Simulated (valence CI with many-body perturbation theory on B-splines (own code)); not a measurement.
## E1 line list for Mc100+

Method: configuration interaction combined with many-body perturbation theory (CI+MBPT): five valence electrons over a frozen Dirac-Fock core [Ne], radial functions for each j: 11 s, 11 p, 10 d, 8 f, 5 g, 2 h, with the one-electron correlation potential Σ1 (screened to all orders), the two-electron term Σ2, the three-electron term Σ3, Breit, model QED; selected single and double excitations, second order for the rest, scaled by the run's own slope (own B-spline code, finite nucleus).

The last digits are not significant, and no measured levels were compared; by estimate large intervals hold to a few tenths of a per cent, small ones and those within an open d or f shell to about a per cent. Among the levels kept, up to 4000 cm⁻¹ of a level comes from second order outside the variational space, and about a tenth of that is noise between levels of different J, which matters for small intervals. The start configuration was taken from a lighter ion of the sequence.

Lines 101 to 150 of 534 in falling wavelength, among levels below 69875 × 10³ cm⁻¹, chosen from the strongest by gf and those to the six lowest levels. Wavelengths and rates use the calculated energies. Electric multipoles are in the length gauge, E1 and E2 with the static RPA response of the core. Weak lines are less certain than strong ones. Lines between different terms over intervals too small for the method are left out, as are lines whose strength nearly cancels. The highest levels of a list are the least certain.

Levels are named by their leading jj configuration (3d3/2^4 stands for four electrons in 3d with j = 3/2), which in mixed levels can hold well under half, so a name can repeat and another be missing. Letters in brackets count levels of one name in rising energy.

```csv
λ vac (nm),Upper,Lower,A (s⁻¹),log gf,Branch %
1.168,(3s^2 3p1/2 3p3/2 3d5/2) J=7/2 [b],(3s^2 3p1/2 3p3/2^2) J=5/2,6.67e+12,0.04,99.1
1.168,(3s 3p1/2^2 3d3/2 3d5/2) J=9/2,(3s 3p1/2^2 3p3/2 3d3/2) J=7/2,3.98e+12,-0.09,93.9
1.168,(3s^2 3p3/2^2 3d5/2) J=3/2,(3s^2 3p3/2^3) J=3/2,6.19e+12,-0.30,75.3
1.167,(3s 3p1/2^2 3d5/2^2) J=5/2,(3s 3p1/2^2 3p3/2 3d5/2) J=7/2 [a],7.84e+11,-1.02,9.3
1.166,(3s^2 3p3/2 3d3/2 3d5/2) J=5/2 [c],(3s^2 3p3/2^2 3d3/2) J=3/2 [a],5.00e+12,-0.21,1.3
1.166,(3s 3p1/2^2 3d3/2 3d5/2) J=3/2 [a],(3s 3p1/2^2 3p3/2 3d3/2) J=1/2 [a],2.92e+12,-0.62,68.9
1.165,(3s^2 3p1/2 3d3/2 3d5/2) J=1/2,(3s^2 3p1/2 3p3/2 3d3/2) J=1/2 [a],3.59e+12,-0.84,74.4
1.164,(3s^2 3p1/2 3d5/2^2) J=1/2,(3s^2 3p1/2 3p3/2 3d5/2) J=1/2,2.84e+12,-0.94,29.4
1.163,(3s 3p1/2 3p3/2^2 3d5/2) J=5/2 [f],(3s 3p1/2 3p3/2^3) J=3/2 [b],6.63e+12,-0.09,2.8
1.162,(3s 3p1/2 3p3/2^2 3d5/2) J=7/2 [e],(3s 3p1/2 3p3/2^3) J=5/2,6.67e+12,0.03,5.7
1.162,(3s 3p1/2^2 3d5/2^2) J=1/2,(3s 3p1/2^2 3p3/2 3d5/2) J=3/2 [b],4.75e+12,-0.72,43.6
1.161,(3s^2 3p3/2 3d3/2 3d5/2) J=7/2 [c],(3s^2 3p3/2^2 3d3/2) J=5/2,6.12e+12,-0.01,1.7
1.161,(3s^2 3p1/2 3d5/2^2) J=1/2,(3s^2 3p1/2 3p3/2 3d5/2) J=3/2 [b],6.57e+12,-0.58,67.9
1.160,(3s^2 3p1/2 3d5/2^2) J=9/2,(3s^2 3p1/2 3p3/2 3d5/2) J=9/2,2.12e+12,-0.37,27.4
1.160,(3s^2 3p3/2 3d3/2 3d5/2) J=3/2 [c],(3s^2 3p3/2^2 3d3/2) J=1/2,4.42e+12,-0.45,1.0
1.160,(3s^2 3p1/2 3p3/2 3d5/2) J=5/2 [b],(3s^2 3p1/2 3p3/2^2) J=3/2,6.30e+12,-0.12,82.7
1.160,(3s^2 3p3/2^2 3d5/2) J=5/2 [b],(3s^2 3p3/2^3) J=3/2,8.70e+12,0.02,88.3
1.159,(3s 3p1/2^2 3d5/2^2) J=1/2,(3s 3p1/2^2 3p3/2 3d5/2) J=1/2,2.53e+12,-0.99,23.2
1.159,(3s^2 3p1/2 3d3/2 3d5/2) J=7/2 [b],(3s^2 3p1/2 3p3/2 3d3/2) J=5/2 [b],4.04e+12,-0.19,1.0
1.158,(3s 3p1/2 3p3/2^2 3d5/2) J=3/2 [b],(3s 3p1/2 3p3/2^3) J=3/2 [a],1.94e+12,-0.81,2.4
1.158,(3s 3p1/2 3p3/2^2 3d5/2) J=3/2 [e],(3s 3p1/2 3p3/2^3) J=1/2,5.33e+12,-0.37,2.6
1.155,(3s 3p1/2 3p3/2^2 3d5/2) J=5/2 [e],(3s 3p1/2 3p3/2^3) J=5/2,1.73e+12,-0.68,1.5
1.155,(3s^2 3p1/2 3d5/2^2) J=5/2,(3s^2 3p1/2 3p3/2 3d5/2) J=5/2 [a],4.72e+12,-0.25,54.8
1.153,(3s^2 3p1/2 3d5/2^2) J=3/2,(3s^2 3p1/2 3p3/2 3d5/2) J=3/2 [a],5.19e+12,-0.38,56.9
1.153,(3s 3p1/2^2 3d5/2^2) J=5/2,(3s 3p1/2^2 3p3/2 3d5/2) J=5/2,4.77e+12,-0.24,56.3
1.152,(3s^2 3p3/2 3d3/2 3d5/2) J=3/2 [c],(3s^2 3p3/2^2 3d3/2) J=3/2 [a],1.93e+12,-0.81,0.4
1.151,(3s 3p1/2^2 3d5/2^2) J=3/2,(3s 3p1/2^2 3p3/2 3d5/2) J=3/2 [a],3.17e+12,-0.60,35.6
1.150,(3s^2 3p3/2 3d3/2 3d5/2) J=5/2 [c],(3s^2 3p3/2^2 3d3/2) J=5/2,1.73e+12,-0.69,0.4
1.150,(3s^2 3p1/2 3p3/2 3d5/2) J=3/2 [b],(3s^2 3p1/2 3p3/2^2) J=5/2,4.97e+11,-1.40,10.4
1.149,(3s^2 3p1/2 3d5/2^2) J=7/2,(3s^2 3p1/2 3p3/2 3d5/2) J=7/2 [a],2.26e+12,-0.45,26.2
1.148,(3s 3p1/2^2 3p3/2 3d5/2) J=7/2 [b],(3s 3p1/2^2 3p3/2^2) J=5/2,1.80e+12,-0.54,2.3
1.148,(3s 3p1/2 3p3/2^2 3d5/2) J=5/2 [c],(3s 3p1/2 3p3/2^3) J=3/2 [a],3.02e+12,-0.45,2.2
1.147,(3s^2 3p3/2 3d3/2 3d5/2) J=9/2 [b],(3s^2 3p3/2^2 3d3/2) J=7/2,6.67e+12,0.12,2.2
1.147,(3s 3p1/2^2 3d5/2^2) J=9/2,(3s 3p1/2^2 3p3/2 3d5/2) J=9/2,2.08e+12,-0.39,27.2
1.137,(3s 3p1/2^2 3d3/2 3d5/2) J=5/2 [b],(3s 3p1/2^2 3p3/2 3d3/2) J=5/2 [a],9.45e+11,-0.96,21.3
1.133,(3s^2 3p1/2 3p3/2 3d5/2) J=3/2 [b],(3s^2 3p1/2 3p3/2^2) J=3/2,4.63e+09,-3.45,0.1
1.130,(3s^2 3p1/2 3p3/2 3d5/2) J=1/2,(3s^2 3p1/2 3p3/2^2) J=3/2,4.73e+11,-1.74,8.3
0.8056,(3s^2 3p1/2^2 4p3/2) J=3/2,(3s^2 3p1/2^2 4s) J=1/2,4.44e+13,0.24,36.0
0.7939,(3s^2 3p1/2^2 4d3/2) J=3/2,(3s^2 3p1/2^2 4p1/2) J=1/2,4.30e+13,0.21,22.4
0.4046,(3s^2 3p1/2 3p3/2^2) J=5/2,(3s^2 3p1/2^2 3d3/2) J=3/2,1.10e+11,-2.79,48.5
0.3903,(3s 3p1/2^2 3p3/2 3d3/2) J=7/2,(3s^2 3p1/2^2 3d5/2) J=5/2,3.04e+11,-2.26,63.3
0.3870,(3s 3p1/2^2 3p3/2 3d3/2) J=3/2 [b],(3s^2 3p1/2^2 3d5/2) J=5/2,3.46e+10,-3.51,0.1
0.3864,(3s^2 3p1/2 3d3/2^2) J=5/2,(3s^2 3p1/2^2 3d5/2) J=5/2,3.67e+10,-3.31,0.1
0.3807,(3s 3p1/2^2 3p3/2 3d3/2) J=5/2 [b],(3s^2 3p1/2^2 3d5/2) J=5/2,1.20e+10,-3.80,0.0
0.3706,(3s^2 3p1/2 3d3/2^2) J=3/2,(3s^2 3p1/2^2 3d5/2) J=5/2,2.91e+10,-3.62,0.0
0.3328,(3s 3p1/2 3p3/2^2 3d5/2) J=7/2 [a],(3s^2 3p1/2 3p3/2 3d5/2) J=5/2 [b],1.51e+13,-0.70,27.5
0.3302,(3s 3p1/2 3p3/2^2 3d3/2) J=5/2 [b],(3s^2 3p1/2 3p3/2 3d3/2) J=3/2 [c],1.80e+13,-0.75,8.1
0.3302,(3s 3p1/2 3p3/2^2 3d5/2) J=9/2 [b],(3s^2 3p1/2 3p3/2 3d5/2) J=7/2 [b],1.83e+13,-0.52,39.6
0.3299,(3s 3p1/2 3p3/2 3d3/2 3d5/2) J=9/2,(3s 3p1/2^2 3p3/2 3d5/2) J=7/2 [b],7.82e+12,-0.89,56.8
0.3292,(3s 3p1/2 3p3/2^3) J=3/2 [a],(3s^2 3p1/2 3p3/2^2) J=1/2,2.98e+12,-1.71,3.4
```

(1) How does gf follow from A for the line at 0.3864 nm?

Results:

(1) gf = 1.4992 × (2J+1)_upper × A / σ², with σ = 25881761 cm⁻¹ and 2J+1 = 6: gf = 0.000493.

The calculation behind this took 2.8 min on one thread of Arm Neoverse V1. The host was shared with other jobs.
